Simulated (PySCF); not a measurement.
**Magnetic susceptibility: `InChI=1S/C4H6NPS/c5-6-4-1-2-7-3-4/h1-3,6H,5H2/p+1`, charge +1**

Geometry:
```csv
atom,x (Å),y (Å),z (Å)
N1,-2.177,-0.536,0.581
P2,-1.387,0.243,-0.619
C3,0.340,0.257,-0.247
C4,1.008,-0.851,0.350
C5,2.330,-0.606,0.513
S6,2.787,0.952,-0.049
C7,1.195,1.303,-0.521
H8,-1.955,-0.286,1.539
H9,-3.157,-0.768,0.458
H10,-1.720,-0.474,-1.749
H11,-1.805,1.540,-0.877
H12,0.518,-1.766,0.632
H13,3.069,-1.257,0.936
H14,0.953,2.247,-0.969
```

Total charge +1.

Computed, not measured: PySCF, GIAO revPBE/MINI magnetisability, rotational g tensor and spin-rotation constants, non-relativistic, gas phase. Geometry: GFN2-xTB.

For an ion the centre-of-mass motion in the field is neglected.

Problem. What are the magnetisability and the molar susceptibility?

Solution. Isotropic -1580 × 10⁻³⁰ J/T², or -95.1 × 10⁻⁶ cm³/mol; principal values -2080, -1360, -1300 × 10⁻³⁰ J/T², anisotropy 751 × 10⁻³⁰ J/T² (root of half the summed squared differences of the principal values). The susceptibility is in cgs units.

Problem. Split it along the inertial axes a, b, c into diamagnetic and paramagnetic parts about the centre of mass, with the quadrupole moment.

Solution. 
| axis | χ (10⁻⁶ cm³/mol) | diamagnetic (10⁻⁶ cm³/mol) | paramagnetic (10⁻⁶ cm³/mol) | summed x² of all electrons (Å²) | quadrupole Θ (D Å) |
| --- | --- | --- | --- | --- | --- |
| a | -81.5 | -354.3 | 272.8 | 260.2 | +28.34 |
| b | -80.2 | -1192.3 | 1112.1 | 62.7 | -8.82 |
| c | -123.7 | -1369.9 | 1246.1 | 20.8 | -19.52 |

Anisotropies 2χaa − χbb − χcc = +40.9 and 2χbb − χaa − χcc = +44.9 × 10⁻⁶ cm³/mol. Θ is traceless in Buckingham's convention.

Problem. And the rotational g tensor?

Solution. 
| axis | rotational constant (GHz) | g | nuclear part | electronic part |
| --- | --- | --- | --- | --- |
| a | 5.2335 | -0.0506 | 0.6200 | -0.6707 |
| b | 1.0383 | 0.0000 | 0.5424 | -0.5425 |
| c | 0.9018 | +0.0211 | 0.5490 | -0.5279 |

Asymmetric top; isotopes 12C, 1H, 14N, 31P, 32S; no vibrational averaging.

Time and hardware: the PySCF run behind this (14 atoms in its input) took 15 s of wall time on one thread of Arm Neoverse N1, with a peak memory of 0.35 GiB. The host was shared, so the time is rough.
